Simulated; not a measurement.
Consider the substitution at a C–Br bond: `O/C(F)=C\Br` + NH₃ → `N/C=C(\O)F` + HBr.

Gas-phase electronic energies from the program, PBE0-D4/def2-TZVP geometries. CCSD(T)/CBS is the MP2 limit (def2-TZVPP, def2-QZVPP) plus CCSD(T) − MP2 in def2-TZVPP, frozen cores. This one scheme is used for every species. Double bonds are as drawn, so ΔE can hold a change between cis and trans. DFT in def2-TZVPP. For Br outer-core shells are correlated without core-valence functions, which leaves a few kJ/mol of doubt a bond. Scalar relativity is left out up to krypton. Each species was taken in one conformer, which may not be the lowest.

`O/C(F)=C\Br`:

Cartesian coordinates in Å:
```
O -0.233 1.324 0.704
C 0.461 0.255 0.353
F 1.663 0.292 0.890
C 0.095 -0.761 -0.421
Br -1.624 -0.783 -1.172
H -1.108 1.263 0.292
H 0.745 -1.590 -0.646
```

NH₃:

```xyz
4

N     0.068   -0.262   -0.078
H    -0.155   -0.209    0.908
H     0.825    0.389   -0.247
H    -0.738    0.082   -0.584
```

`N/C=C(\O)F`:

Z-matrix (Å, degrees):
```
N
C 1 1.399
H 1 1.010 2 112.2
H 1 1.010 2 112.7 3 124.6
C 2 1.324 1 124.3 3 13.1
H 2 1.082 1 117.2 3 -170.9
F 5 1.343 2 121.7 1 172.7
O 5 1.346 2 124.9 1 -9.1
H 8 0.964 5 109.7 2 129.5
```

HBr:

```xyz
2

Br    0.094    0.447   -0.544
H    -0.094   -0.447    0.544
```

```csv
level,ΔE (kJ/mol)
PBE,11.2
MP2/def2-TZVPP,22.4
CCSD/def2-TZVPP,12.0
MP2/def2-QZVPP,22.6
```

What does CCSD(T)/CBS give? (Estimate.)

Computed: +15.1 kJ/mol. The listed levels differ from it by -3.9, 7.3, -3.1, 7.5 kJ/mol.

Largest T1 diagnostic among the species: 0.012.

In def2-TZVPP, CCSD(T) changes the Hartree–Fock value by +9.1 kJ/mol (the triples alone add +2.6 kJ/mol) and MP2 changes it by +16.8 kJ/mol.

CCSD(T)/CBS has its own doubt, a few kJ/mol and more with outer-core shells, so smaller differences from it don't rank the levels.

Wall-clock times of runs on species here (2 to 9 atoms): PBE0-D4/def2-TZVPP single point (4 runs), 0.46 to 2.5 s each on 2 to 4 threads; CCSD(T)/def2-QZVPP single point (2 runs), 6.5 to 10 s each on 2 threads; PBE0-D4/def2-TZVP relaxation (4 runs), 2.4 to 23 s each on 2 to 4 threads; CCSD(T)/def2-TZVPP single point (4 runs), 0.89 s to 1.9 min each on 2 to 4 threads. They ran on AMD EPYC 7R13 or Arm Neoverse V1 (where recorded). Some hosts were shared, and the program was a development build.
